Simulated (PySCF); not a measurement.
Work out the structure from these simulated measurements.

Elements present: C, H and N. Monoisotopic mass: 122.0844 u.

| Quantity | Value |
| --- | --- |
| Triplet | lowest triplet excitation (Tamm–Dancoff): 3.20 eV [TDA CAM-B3LYP/def2-SVPD] |
| UV, first state | lowest singlet excitation: 4.26 eV (291 nm, f = 0.002) [TDDFT CAM-B3LYP/def2-SVPD] |
| Dipole | 4.66 D [CAM-B3LYP/def2-SVPD] |
| Rotational structure | rotational constants A, B, C: 2.254, 1.280, 0.870 GHz [PBE0-D3(BJ)/def2-SVP] |
| 13C NMR | chemical shifts (computed TMS as zero) by class: 169.4 (1 C), 152.9 (1 C), 118.9 (1 C), 108.4 (1 C), 44.0 (1 C), 27.8 (1 C), 21.6 (1 C) ppm [GIAO B97-2/pcSseg-1] |
| NMR, other nuclei | isotropic shieldings of nuclei other than C and H, by class: -123 (1 N), -58 (1 N) ppm [GIAO B97-2/pcSseg-1] |
| Valence photoelectron | vertical ionisation energy: 9.36 eV [ΔSCF CAM-B3LYP/def2-SVPD] |
| 1H NMR | chemical shifts (computed TMS as zero) by class: 7.70 (1 H), 3.71 (3 H), 2.31 (3 H), 1.98 (3 H) ppm [GIAO B97-2/pcSseg-1] |
| UV, strongest line | among the 10 lowest singlet transitions: S2 at 5.37 eV (231 nm, f = 0.472) [TDDFT CAM-B3LYP/def2-SVPD] |
| Polarisability | 100.2 au [CAM-B3LYP/def2-SVPD] |

Electronic properties: PySCF, gas phase, density fitting. Levels stand in brackets. Isolated species at its PBE0-D3(BJ)/def2-SVP geometry (one conformer only). Each NMR value is the plain mean over a class of atoms that symmetry, rotation or inversion makes alike.

Problem. Which formula fits the mass and the elements?

Solution. C7H10N2 (calculated 122.0844). No other formula that holds each of these elements comes within 0.0003 u with a fitting electron parity and a possible valence count.

Problem. Give a SMILES that accounts for the data.

Solution. Numbering: `[CH3:1]/[N:2]=[CH:3]\[C:4]([C:5]#[N:6])=[C:7]([CH3:8])[CH3:9]`. Its formula, C7H10N2, gives 4 degrees of unsaturation: 0 rings and 4 π bonds in the structure found. 7 carbons fall into 7 classes; from least to most shielded: fully substituted alkene carbon [C7] (169.4 ppm), imine carbon [C3] (152.9 ppm), nitrile carbon [C5] (118.9 ppm), fully substituted alkene carbon [C4] (108.4 ppm), N-methyl carbon [C1] (44.0 ppm), allylic carbon [C9] (27.8 ppm), allylic carbon [C8] (21.6 ppm). Hydrogen classes from least to most shielded: 1 H on an imine carbon, C3 (7.70 ppm), 3 H on an N-methyl carbon, C1 (3.71 ppm), 3 H on an allylic carbon, C9 (2.31 ppm, a mean of values up to 0.9 ppm apart in this geometry), 3 H on an allylic carbon, C8 (1.98 ppm, a mean of values up to 0.6 ppm apart in this geometry). The other shieldings belong to: -123 ppm, imine nitrogen [N2]; -58 ppm, nitrile nitrogen [N6]. S1 is mainly HOMO→LUMO (weight 0.80); the largest Löwdin shares of the orbital it empties are 0.55 on the imine nitrogen, 0.12 on the N-methyl carbon, 0.11 on the imine carbon and 0.06 on a fully substituted alkene carbon, of the orbital it fills 0.28 on a fully substituted alkene carbon, 0.14 on a fully substituted alkene carbon, 0.12 on the imine nitrogen and 0.09 on the imine carbon. The optimised geometry has point group C1 and is an asymmetric top. Structure: `C/N=C\C(C#N)=C(C)C`. Computed isomers that give other values at the same levels: `CCNc1ccccn1` (rotational constant A: 3.935 GHz; this holds for the one conformer computed); `CN(C)c1cccnc1` (lowest singlet excitation: 4.56 eV (272 nm, f = 0.074)); `C=NCC(=C)C(=C)N=C` (rotational constant A: 3.077 GHz; this holds for the one conformer computed). The assignments are read from this structure; whether some other isomer fits the data as well wasn't checked.

Shape of the structure used: `[CH3:1]/[N:2]=[CH:3]\[C:4]([C:5]#[N:6])=[C:7]([CH3:8])[CH3:9]`: N2–C3–C4–C5 -38°.

Wall-clock times with 19 atoms in the input: B97-2/pcSseg-1 NMR shielding, 38 s; PBE0-D3(BJ)/def2-SVP geometry optimisation (3 runs), 1.9 to 7.3 min each; TDDFT CAM-B3LYP/def2-SVPD (2 runs), 2.6 to 8.4 min each. They ran on one thread (processor not recorded). This isn't a like-for-like benchmark.
